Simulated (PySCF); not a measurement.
Two species compared at the same levels of theory.

First species: C8H11F3.
SMILES: `CC[C@]12C[C@](C(F)(F)F)(C1)C2`

Second species: C10H14.
Numbering: `[CH3:1][CH:2]([CH3:3])[C:4]1=[CH:5][CH:6]=[CH:7][CH2:8][CH:9]=[CH:10]1` (hydrogens: H11, H12, H13 on C1; H14 on C2; H15, H16, H17 on C3; H18 on C5; H19 on C6; H20 on C7; H21, H22 on C8; H23 on C9; H24 on C10)

Levels: PBE0/pcSseg-1 for dipole moment, HOMO energy, LUMO energy and HOMO–LUMO gap; GFN2-xTB for rotational constant A and rotational constant C. Geometries: GFN2-xTB. Each structure is a single optimised conformer of the isolated species, non-relativistic unless stated; the electronic structure was computed with PySCF and density fitting.

The conformers computed, where there is a choice (atom-mapped SMILES and torsion angles):
- `[CH3:1][CH2:2][C@:3]12[CH2:4][C@:5]([C:6]([F:7])([F:8])[F:9])([CH2:10]1)[CH2:11]2`: C1–C2–C3–C4 61°, C4–C5–C6–F7 60°
- `[CH3:1][CH:2]([CH3:3])[C:4]1=[CH:5][CH:6]=[CH:7][CH2:8][CH:9]=[CH:10]1`: C1–C2–C4–C5 130°

Values for the first species:

| Item | Value |
| --- | --- |
| Dipole moment | 3.12 D |
| HOMO energy | -8.88 eV |
| LUMO energy | 1.26 eV |
| HOMO–LUMO gap | 10.14 eV |
| Rotational constant A | 2.632 GHz |
| Rotational constant C | 0.598 GHz |

Q: Estimate the same properties for the second species, and the change in each.

A: 
```csv
property,first,second,second less first
dipole moment,3.12 D,0.23 D,-2.89 D
HOMO energy,-8.88 eV,-6.37 eV,+2.51 eV
LUMO energy,1.26 eV,-0.60 eV,-1.86 eV
HOMO–LUMO gap,10.14 eV,5.77 eV,-4.37 eV
rotational constant A,2.632 GHz,2.572 GHz,-0.060 GHz
rotational constant C,0.598 GHz,0.808 GHz,+0.210 GHz
```

On the first: The dipole matches unit charges of opposite sign 0.65 Å apart (1 e·Å = 4.8032 D).

On the second: The dipole equals about 0.8 × 10⁻³⁰ C·m (1 D = 3.33564 × 10⁻³⁰ C·m). A dipole of 0.23 D is allowed in C1, and pure rotational transitions are dipole-allowed.

Of two timed runs behind this (PBE0/pcSseg-1 NMR shielding; inputs of 22 to 24 atoms), the shorter needed 94 s of wall time and the longer 2.5 min, on one thread of Arm Neoverse N1 (where recorded). Some hosts were shared, so the times are rough.
